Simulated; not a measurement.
**A barrier at the coupled-cluster level**

Start structure (C2H8AlN, closed shell), relaxed at PBE0-D4/def2-TZVP:

```tsv
atom	x (Å)	y (Å)	z (Å)
Al1	0.4690	-0.8657	0.7871
C2	1.6655	0.3866	-0.1662
H3	0.4365	-2.3976	0.3000
H4	0.2347	-0.6353	2.3609
N5	-1.3577	-0.2957	0.1209
C6	-1.6282	0.6267	-0.6993
H7	1.6168	0.2872	-1.2566
H8	1.4813	1.4371	0.0857
H9	2.7064	0.1864	0.1104
H10	-2.1669	-0.7985	0.4769
H11	-0.8095	1.2051	-1.1202
H12	-2.6479	0.8639	-0.9995
```

The step: CH₅Al ([CH3][AlH2]) + CH₃N ([CH2][NH]) → C₂H₈AlN ([CH3][CH2][NH][AlH2]); bonds formed: C2–C6; dative contacts that become bonds: Al1–N5; bonds broken: Al1–C2. Program: an electronic-structure code. Basis: def2-TZVPP and def2-QZVPP. Cores are frozen in the correlated methods. Extrapolation: Hartree–Fock as exp(−7.88 √X), correlation as X^−2.97. Energies below are by CCSD(T) at an estimated basis limit (MP2 extrapolated from triple and quadruple zeta, plus CCSD(T) − MP2 in triple zeta).

Q: What are the electronic barrier and the energy of the step, from the start structure to the end structure? (An estimate is asked for; the value comes from the calculation.)

A: The calculation gives: Barrier 29.15 kcal/mol; step energy -16.59 kcal/mol (downhill); reverse barrier, their difference, 45.74 kcal/mol. Barrier and step energy count from the start structure, the reverse barrier from the end structure.

The saddle point: One imaginary mode of 365i cm⁻¹.
| pair | start (Å) | saddle (Å) | end (Å) |
| --- | --- | --- | --- |
| Al1–N5 | 2.03 | 1.93 | 1.77 |
| C2–C6 | 3.35 | 2.16 | 1.52 |
| Al1–C2 | 1.98 | 2.15 | 3.94 |

Zero-point energy (harmonic, PBE0-D4): ZPE is 57.95 kcal/mol at the start and 58.41 kcal/mol at the saddle, so the barrier goes from 29.15 to 29.61 kcal/mol.

First-order rate constant out of the start structure at 298 K by transition-state theory, with harmonic vibrational free energies alone and no tunnelling: ΔA‡ = 30.67 kcal/mol, so k = (kB T/h) exp(−ΔA‡/kB T) ≈ 10^-10 s⁻¹ (an order of magnitude at best: rotation, the number of equivalent paths and anharmonicity are left out).

T1 diagnostic: at most 0.016.

Labels in which every atom is bracketed show which atoms are joined, not bond orders.

For scale, one of the runs: CCSD(T)/def2-TZVPP, 247 basis functions, launched by `dft run in.yaml --threads 4 --pin off --events-out ev --progress --plain --max-ram 9574MiB`. Hardware: 4 CPU threads of an Arm Neoverse V2, shared host. Wall time 78 s; peak host memory 5 GiB.
